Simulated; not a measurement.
Reactions of C2H9InN2O (`C[N](C)[In]([NH2])[OH]`).

Computed with an electronic-structure code on PBE0-D4/def2-TZVP structures; ΔE is electronic, products minus reactants. CCSD(T)/CBS is the MP2 limit (def2-TZVPP, def2-QZVPP) plus CCSD(T) − MP2 in def2-TZVPP, frozen cores. Double bonds are as drawn, so ΔE can hold a change between cis and trans. DFT in def2-TZVPP. def2 core potentials past Kr. For Br, In outer-core shells are correlated without core-valence functions, which leaves a few kJ/mol of doubt a bond. Scalar relativity is left out up to krypton. One conformer a species, not always the lowest.

```csv
reaction,PBE0-D4 (eV),ωB97X-V (eV),MP2/CBS(def2) (eV),ωB97M-V (eV)
`C[N](C)[In]([NH2])[OH]` + `[SiH3]OC1=CC1` → `C[N](C)[In]([OH])[O][SiH3]` + `NC1=CC1`,-0.80,-0.80,-0.81,-0.78
`C[N](C)[In]([NH2])[OH]` + `F/C=C/[SiH3]` → `C[N](C)[InH][OH]` + `N/C(F)=C/[SiH3]`,0.01,0.08,0.28,0.08
`C[N](C)[In]([NH2])[OH]` + `CC#CO` → `[CH3][In]([NH2])[OH]` + `CN(C)C#CO`,0.25,0.30,0.41,0.29
`C[N](C)[In]([NH2])[OH]` + `C=CC(=O)O` → `[NH2][In]([OH])[C](=O)O` + `C=CN(C)C`,0.16,0.23,0.35,0.21
`C[N](C)[In]([NH2])[OH]` + `O[SiH](O)Br` → `[NH2][InH][OH]` + `CN(C)[Si](O)(O)Br`,-0.96,-0.94,-0.81,-0.99
```

Give the CCSD(T)/CBS values in the same order. (Best estimate.)

The calculation gave: -0.78, 0.27, 0.41, 0.36, -0.83 eV.

Largest T1 diagnostic: 0.017, for `[NH2][In]([OH])[C](=O)O`.

Wall times of runs on species here: PBE0-D4/def2-TZVP vibrational analysis (12 runs), 27 s to 3.2 min each. They ran on 2 to 4 threads of various AMD EPYC, Arm Neoverse and Intel Xeon processors (where recorded), plus one NVIDIA H100 GPU for 4 of the runs. Some shared hosts and GPUs; development build.
